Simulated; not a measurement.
Reaction (formal hydrolysis of a B–N bond): `BN[SiH2]NC` + H₂O → `BO` + `CN[SiH2]N`

Gas-phase electronic energies from the program, PBE0-D4/def2-TZVP geometries. CCSD(T)/CBS adds triple-zeta CCSD(T) − MP2 to the extrapolated MP2 energy (def2 sets, frozen cores). This one scheme is used for every species. DFT in def2-TZVPP. One conformer a species, not always the lowest.

`BN[SiH2]NC`:

Z-matrix (Å, degrees):
```
Si
N 1 1.750
N 1 1.704 2 115.3
H 1 1.486 2 108.9 3 117.8
H 1 1.482 2 103.8 3 -121.1
B 2 1.398 1 126.9 3 111.2
H 2 1.012 1 116.6 3 -67.0
C 3 1.446 1 124.8 2 -64.4
H 3 1.006 1 119.2 2 101.5
H 6 1.198 2 119.0 1 1.0
H 6 1.199 2 119.9 1 -178.8
H 8 1.097 3 113.2 1 98.3
H 8 1.094 3 111.4 1 -139.6
H 8 1.093 3 109.6 1 -21.3
```

H₂O:

Cartesian coordinates in Å:
```
O 0.163 -0.335 -0.112
H 0.502 0.552 -0.247
H -0.664 -0.217 0.359
```

`BO`:

```xyz
5

B    -0.292    0.101    0.286
O     0.560    0.316   -0.736
H    -0.936    1.037    0.658
H    -0.385   -0.988    0.787
H     1.053   -0.466   -0.996
```

`CN[SiH2]N`:

Z-matrix (Å, degrees):
```
C
N 1 1.444
H 1 1.095 2 111.3
H 1 1.093 2 109.4 3 -118.3
H 1 1.098 2 113.5 3 121.9
Si 2 1.710 1 125.5 3 142.8
H 2 1.008 1 114.0 3 -57.0
N 6 1.711 2 108.2 1 -154.0
H 6 1.494 2 103.6 1 -28.6
H 6 1.495 2 117.4 1 89.6
H 8 1.006 6 121.8 2 61.0
H 8 1.006 6 120.4 2 -147.6
```

**Question.** Is it downhill or uphill in electronic energy at CCSD(T)/CBS, and by how much? (An estimate is asked.)

**Answer.** The calculation gave: Nearly level: ΔE = +1.7 kJ/mol.

**Question.** What do these levels give: r2SCAN-D4, PBE0-D4, ωB97X-V, PBE, CCSD/def2-TZVPP, MP2/def2-QZVPP? (Best estimate.)

**Answer.** The program gave: r2SCAN-D4 -4.1, PBE0-D4 -0.2, ωB97X-V -4.4, PBE -4.2, CCSD/def2-TZVPP -2.1, MP2/def2-QZVPP 1.9 kJ/mol.

Largest T1 diagnostic among the species: 0.014.

In def2-TZVPP, CCSD(T) changes the Hartree–Fock value by +12.3 kJ/mol (the triples alone add +1.7 kJ/mol) and MP2 changes it by +13.4 kJ/mol. The D4 term adds +5.9 kJ/mol with B3LYP and +3.5 kJ/mol with PBE0; it sums over pairs of atoms, weighted by their polarisabilities, and B3LYP, whose exchange is more repulsive, gets the larger term.

B3LYP here is the variant with VWN-RPA as its local correlation; programs differ in this.

Wall times of runs on species here (3 to 14 atoms): PBE0-D4/def2-TZVPP single point (4 runs), 0.2 to 3.5 s each on 2 to 4 threads; r2SCAN-D4/def2-TZVPP single point (4 runs), 0.45 to 5.5 s each on 2 to 4 threads; PBE0-D4/def2-TZVP relaxation (4 runs), 0.8 to 66 s each on 2 to 4 threads; PBE0-D4/def2-TZVP vibrational analysis (3 runs), 0.8 to 99 s each on 2 to 4 threads; MP2/def2-QZVPP single point (2 runs), 16 to 32 s each on 4 threads; CCSD(T)/def2-TZVPP single point (4 runs), 0.3 s to 4.5 min each on 2 to 4 threads. They ran on AMD EPYC 7B13 or Arm Neoverse V2 (where recorded). Some hosts were shared, and the program was a development build.
